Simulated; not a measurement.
Reactions of C₃H₈OSi (`OC1([SiH3])CC1`).

Isolated molecules relaxed with PBE0-D4/def2-TZVP; ΔE leaves out vibrations. CCSD(T)/CBS adds triple-zeta CCSD(T) − MP2 to the extrapolated MP2 energy (def2 sets, frozen cores). This one scheme is used for every species, atoms too. No spin–orbit coupling; open shells (•) take unrestricted orbitals. Spin–orbit coupling would lower the free atoms: a little for C, O, Si. def2 core potentials past Kr. Bonds to Se, Te are less sure, by a few kJ/mol each and by 10 to 20 or more in all where they break to atoms, as the def2 sets lack core-valence functions. Scalar relativity is left out up to krypton. Each species was taken in one conformer, which may not be the lowest.

```json
{"reaction": "`OC1([SiH3])CC1` → `CC(C)O[SiH]`", "HF/CBS(def2) (kJ/mol)": "-105"}
{"reaction": "`OC1([SiH3])CC1` + `O=C[TeH]` → `O=C[Te][SiH3]` + `OC1CC1`", "HF/CBS(def2) (kJ/mol)": "-68"}
{"reaction": "`OC1([SiH3])CC1` + `[SiH3]C[SeH]` → `[SiH3]C[Se][SiH3]` + `OC1CC1`", "HF/CBS(def2) (kJ/mol)": "-71"}
{"reaction": "`OC1([SiH3])CC1` → 3 C• + 8 H• + O• + Si•", "HF/CBS(def2) (kJ/mol)": "3557"}
{"reaction": "`OC1([SiH3])CC1` → `C1C[SiH2]CO1`", "HF/CBS(def2) (kJ/mol)": "-75"}
```

(1) Give the CCSD(T)/CBS values in the same order. (Estimate.)

Largest T1 diagnostic: 0.016, for `O=C[TeH]`.

Answers

(1) Computed: -98, -68, -66, 4855, -77 kJ/mol.

Wall-clock times of runs on species here (5 to 13 atoms): PBE0-D4/def2-TZVP relaxation (8 runs), 9.5 to 37 s each; PBE0-D4/def2-TZVP vibrational analysis (5 runs), 34 s to 3.2 min each. They ran on 2 to 4 threads of various AMD EPYC, Arm Neoverse and Intel Xeon processors (where recorded). Some hosts were shared, and the program was a development build.
